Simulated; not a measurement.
Values are calculated unless marked as measured or tabulated.
Species: Pr V. Configuration: [Xe] 4f1. Code: a radial shooting solver on a logarithmic mesh with Libxc functionals. Model: scalar-relativistic Kohn-Sham, HCTH/407, spin-polarised, spherical densities, point nucleus; open shells are filled with parallel spins first (spin-orbit coupling, left out, can overturn this in heavy ions).

Local quantities along the radius. ELF = 1/(1 + alpha^2) is the electron localisation function; alpha = (tau - tau_W)/tau_unif compares the Pauli kinetic energy density with that of the uniform gas (summed over spins); 4 pi r^2 rho is in e/bohr; -r V(r) is the screened charge that the Kohn-Sham potential of spin up presents (atomic units); s = |grad rho|/(2 (3 pi^2)^(1/3) rho^(4/3)) is the reduced gradient. tau is taken from the large components.

| r (bohr) | ELF | alpha | 4 pi r^2 rho | -r V(r) | s |
|---|---|---|---|---|---|
| 0.00169 | 0.999 | 0.02521 | 7.043 | 58.46 | 0.6510 |
| 0.001952 | 0.999 | 0.02603 | 8.854 | 58.38 | 0.6200 |
| 0.002236 | 0.999 | 0.02707 | 10.94 | 58.28 | 0.5957 |
| 0.002562 | 0.999 | 0.02841 | 13.46 | 58.18 | 0.5759 |
| 0.002935 | 0.999 | 0.03012 | 16.46 | 58.06 | 0.5602 |
| 0.003389 | 0.999 | 0.03244 | 20.22 | 57.91 | 0.5478 |
| 0.003883 | 0.999 | 0.03524 | 24.38 | 57.76 | 0.5399 |
| 0.004449 | 0.998 | 0.03883 | 29.14 | 57.58 | 0.5355 |
| 0.005097 | 0.998 | 0.04345 | 34.51 | 57.37 | 0.5347 |
| 0.005886 | 0.998 | 0.04989 | 40.77 | 57.12 | 0.5378 |
| 0.006744 | 0.997 | 0.05800 | 47.10 | 56.85 | 0.5444 |
| 0.007726 | 0.995 | 0.06891 | 53.64 | 56.55 | 0.5549 |
| 0.008852 | 0.993 | 0.08388 | 60.11 | 56.21 | 0.5694 |
| 0.01022 | 0.989 | 0.1063 | 66.46 | 55.80 | 0.5893 |
| 0.01171 | 0.982 | 0.1371 | 71.56 | 55.36 | 0.6124 |
| 0.01342 | 0.968 | 0.1822 | 75.35 | 54.87 | 0.6392 |
| 0.01537 | 0.941 | 0.2498 | 77.47 | 54.32 | 0.6684 |
| 0.01775 | 0.886 | 0.3594 | 77.70 | 53.67 | 0.6985 |
| 0.02034 | 0.790 | 0.5160 | 76.17 | 52.98 | 0.7196 |
| 0.0233 | 0.646 | 0.7395 | 73.48 | 52.21 | 0.7224 |
| 0.0267 | 0.489 | 1.022 | 70.55 | 51.35 | 0.6922 |
| 0.03083 | 0.367 | 1.313 | 68.58 | 50.36 | 0.6116 |
| 0.03533 | 0.324 | 1.445 | 69.11 | 49.35 | 0.4976 |
| 0.04047 | 0.353 | 1.354 | 72.82 | 48.26 | 0.3819 |
| 0.04637 | 0.448 | 1.111 | 79.66 | 47.06 | 0.3043 |
| 0.05355 | 0.584 | 0.8448 | 88.95 | 45.67 | 0.2807 |
| 0.06135 | 0.690 | 0.6711 | 97.19 | 44.26 | 0.3044 |
| 0.07029 | 0.742 | 0.5894 | 102.1 | 42.73 | 0.3558 |
| 0.08053 | 0.735 | 0.6010 | 101.6 | 41.11 | 0.4196 |
| 0.093 | 0.650 | 0.7335 | 95.07 | 39.28 | 0.4810 |
| 0.1066 | 0.503 | 0.9939 | 85.88 | 37.44 | 0.5016 |
| 0.1221 | 0.369 | 1.308 | 78.10 | 35.52 | 0.4480 |
| 0.1399 | 0.337 | 1.403 | 75.61 | 33.55 | 0.3289 |
| 0.1615 | 0.435 | 1.139 | 79.67 | 31.42 | 0.2293 |
| 0.1851 | 0.597 | 0.8215 | 86.18 | 29.36 | 0.2256 |
| 0.212 | 0.719 | 0.6259 | 88.95 | 27.29 | 0.2950 |
| 0.2429 | 0.756 | 0.5678 | 83.00 | 25.25 | 0.4087 |
| 0.2805 | 0.684 | 0.6795 | 67.28 | 23.11 | 0.5556 |
| 0.3214 | 0.458 | 1.088 | 49.50 | 21.11 | 0.6645 |
| 0.3682 | 0.232 | 1.820 | 36.57 | 19.12 | 0.5907 |
| 0.4218 | 0.228 | 1.842 | 32.50 | 17.27 | 0.3102 |
| 0.4872 | 0.475 | 1.052 | 35.33 | 15.45 | 0.1706 |
| 0.5582 | 0.703 | 0.6503 | 38.31 | 13.77 | 0.2411 |
| 0.6395 | 0.758 | 0.5645 | 36.67 | 12.20 | 0.3799 |
| 0.7326 | 0.692 | 0.6667 | 30.07 | 10.75 | 0.5352 |
| 0.8461 | 0.500 | 1.000 | 21.25 | 9.386 | 0.6748 |
| 0.9694 | 0.314 | 1.480 | 14.76 | 8.272 | 0.6938 |
| 1.111 | 0.285 | 1.583 | 11.22 | 7.377 | 0.5695 |
| 1.272 | 0.448 | 1.111 | 9.594 | 6.686 | 0.4795 |
| 1.469 | 0.690 | 0.6708 | 8.216 | 6.102 | 0.5522 |
| 1.684 | 0.795 | 0.5084 | 6.385 | 5.649 | 0.7496 |
| 1.929 | 0.792 | 0.5125 | 4.216 | 5.284 | 1.073 |
| 2.21 | 0.696 | 0.6607 | 2.294 | 4.836 | 1.577 |
| 2.552 | 0.472 | 1.057 | 0.9737 | 4.598 | 2.410 |
| 2.924 | 0.213 | 1.923 | 0.3538 | 4.702 | 3.816 |
| 3.35 | 0.055 | 4.147 | 0.1005 | 4.565 | 6.647 |
| 3.838 | 0.008 | 10.92 | 0.02120 | 4.259 | 12.67 |
| 4.432 | 0.001 | 38.63 | 0.002864 | 4.062 | 27.76 |
| 5.078 | 0.000 | 163.0 | 0.0003006 | 4.003 | 65.18 |

On this mesh the ELF has minima near r = 0.035, 0.14, 0.42, 1.1 bohr, which separate the shells, and maxima near 0.070 (0.74), 0.24 (0.76), 0.64 (0.76), 1.7 (0.79).

Run time: the run behind this took 0.32 s (wall time) on one thread (processor not recorded).
